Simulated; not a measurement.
The numbers below are computed, except where a source is named.
Trend from O3+ to Po3+: ionisation energy by Delta-SCF between NIST ground configurations, and size. Code: a radial shooting solver on a logarithmic mesh with Libxc functionals. Model: scalar-relativistic Kohn-Sham, r2SCAN, spin-unpolarised, spherical densities, finite nucleus; meta-GGA in the generalised Kohn-Sham scheme; Fermi nuclear charge, rms radius of each element as measured or else 0.836 A^(1/3) + 0.57 fm.

species,configuration,IE (eV),NIST (eV),kind,outermost,<r> outermost (bohr)
O3+,[He] 2s2 2p1,76.168,77.414,exp.,2s,0.978
S3+,[Ne] 3s2 3p1,46.521,47.22,semi-emp.,3p,1.66
Se3+,[Ar] 3d10 4s2 4p1,42.027,42.947,exp.,4p,1.87
Te3+,[Kr] 4d10 5s2 5p1,36.247,37.416,exp.,5p,2.22
Po3+,[Hg] 6p1,34.243,36,theory,6p,2.35

Reference values: NIST Atomic Spectra Database (exp. = measured, semi-emp. = semi-empirical, theory = theoretical value adopted there). Spin polarisation and multiplet splitting are left out, so open shells lie too high by an amount that depends on their filling. Spin-orbit splitting is averaged out at the scalar-relativistic level.

Beside tabulated values, note that spin-unpolarised runs miss the spin-polarisation part of the exchange energy of open shells, and scalar-relativistic runs lack spin-orbit coupling.

Run times: 10 timed runs behind this took 0.04 to 0.15 s of wall time each (median 0.08 s), on one thread (processor not recorded).
